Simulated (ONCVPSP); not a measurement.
# An odd input for ONCVPSP 4.0.1 (vanadium (V))

Command:

```bash
oncvpsp.x < V.dat > V.out
```

Input:

```
# ATOM AND REFERENCE CONFIGURATION
# atsym  z   nc   nv     iexc    psfile
  V 23.00    3    4  -106131      upf
#
#   n    l    f
    1    0    2.00
    2    0    2.00
    2    1    6.00
    3    0    2.00
    3    1    6.00
    3    2    3.00
    4    0    2.00
#
# PSEUDOPOTENTIAL AND OPTIMIZATION
# lmax
    2
#
#   l,   rc,      ep,       ncon, nbas, qcut
    0    1.30    0.00    4    7    9.90
    1    0.90    0.00    5    8   10.90
    2    1.60    0.00    3    3    8.10
#
# LOCAL POTENTIAL
# lloc, lpopt,  rc(5),   dvloc0
    4    5    0.65    0.00
#
# VANDERBILT-KLEINMAN-BYLANDER PROJECTORs
# l, nproj, debl
    0    3    0.90
    1    3    1.60
    2    2    1.50
#
# MODEL CORE CHARGE
# icmod, fcfact, rcfact
    1    0.25    0.00
#
# LOG DERIVATIVE ANALYSIS
# epsh1, epsh2, depsh
   -4.00    5.00    0.02
#
# OUTPUT GRID
# rlmax, drl
    6.00    0.01
#
# TEST CONFIGURATIONS
# ncnf
    4
# nvcnf
#   n    l    f
    4
    3    0    2.00
    3    1    6.00
    3    2    3.00
    4    0    1.00
#
    4
    3    0    2.00
    3    1    6.00
    3    2    3.00
    4    0    0.00
#
    4
    3    0    2.00
    3    1    6.00
    3    2    2.00
    4    0    0.00
#
    5
    3    0    2.00
    3    1    6.00
    3    2    2.00
    4    0    2.00
    4    1    1.00
#
```

This is an input that runs to its end, with one change: nbas of l = 2 set to 3. The unchanged file is no sound one. Note: ghosts flagged at negative energy: p at -420.9 eV; GHOST(+) flagged for s at 535.7 eV. A true bound ghost makes a file unfit for plane-wave use.

Task: How does the run end?

Result: The program refuses the input: "test_data: must have ncon+3 <= nbas <= ncon+5, l= 2".

```
ONCVPSP  (Optimized Norm-Conservinng Vanderbilt PSeudopotential)
scalar-relativistic version 4.0.1

test_data: must have ncon+3 <= nbas <= ncon+5, l=   2
 for nproj=2
ERROR: test_data found   1 ERROR; stopping
```
